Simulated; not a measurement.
The numbers below are computed, except where a source is named.
All-electron atom: Ds I in [Rn] 5f14 6d9 7s1 (a chosen configuration; the ground configuration is not known). Code: a radial shooting solver on a logarithmic mesh with Libxc functionals. Model: scalar-relativistic Kohn-Sham, AM05, spin-polarised, spherical densities, point nucleus; open shells are filled with parallel spins first (spin-orbit coupling, left out, can overturn this in heavy ions).

X-ray form factor f0, the Fourier transform of the density (f0(0) = 110):

sin(theta)/lambda (1/angstrom)  f0 (electrons)
0.05                                   108.590
0.1                                    104.855
0.15                                    99.837
0.2                                     94.428
0.25                                    89.121
0.3                                     84.120
0.4                                     75.192
0.5                                     67.607
0.6                                     61.174
0.8                                     51.041
1                                       43.623
1.25                                    36.915
1.5                                     31.889
2                                       24.085

Run time: the run behind this took 0.48 s of wall time on one thread (processor not recorded).
